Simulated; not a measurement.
Ideal-gas functions of BFH4OSn, SMILES `[BH2][SnH]([OH])[F]` at 600 K and 1 bar, from a frequency run at PBE0-D4/def2-TZVP.

Molar mass 168.55 g/mol, point group C1 (symmetry number 1), electronic degeneracy 1, moments of inertia 109.807, 121.22, 181.544 u Å². Harmonic wavenumbers (cm⁻¹, unscaled): 79, 124, 137, 149, 223, 499, 544, 560, 603, 631, 640, 844, 881, 1141, 1928, 2618, 2729, 3891.

Use S(trans) = R[1.5 ln M + 2.5 ln T − 1.1517]; rotational temperatures θ = 24.2544 K / I; S(rot) = R[ln(√π/σ · √(T³/θAθBθC)) + 1.5]; for each mode x = 1.438777 ν̃/T, S = R[x/(eˣ − 1) − ln(1 − e⁻ˣ)] and H = RT x/(eˣ − 1); 1 cm⁻¹ = 0.0119627 kJ/mol; R = 8.31446 J/(mol·K).

**Question.** By hand: the entropy, in J/(mol·K).

**Answer.** Translation 187.3. Rotation: θ = 0.2209, 0.2001, 0.1336 K, giving 118.3. Vibration, mode by mode: 22.16, 18.43, 17.61, 16.92, 13.62, 7.30, 6.67, 6.46, 5.94, 5.62, 5.52, 3.74, 3.49, 2.13, 0.46, 0.11, 0.09, 0.01, in all 136.3. Electronic 0.0. Sum 441.9 J/(mol·K).

**Question.** By hand: H − E and G − E in kJ/mol, counted from the electronic energy.

**Answer.** Zero-point energy ½ × 18221 × 0.0119627 = 109.0; thermal vibration 39.1; translation, rotation and pV give 4 RT = 20.0. H − E = 168.1 kJ/mol, and G − E = 168.1 − 600 × 441.9/1000 = -97.0 kJ/mol.

Vibration gives 31 % of the entropy, 75.1 J/(mol·K) of it from the modes under 150 cm⁻¹: soft modes count most, and the harmonic formula is weakest for them. The sum counts one conformer and one mirror image; others add a mixing term.

Wall-clock times of runs on this molecule (8 atoms): PBE0-D4/def2-TZVP vibrational analysis, 1.9 min; PBE0-D4/def2-TZVP relaxation, 2.6 min. They ran on 2 threads of Arm Neoverse V2. The hosts were shared, and the program was a development build.
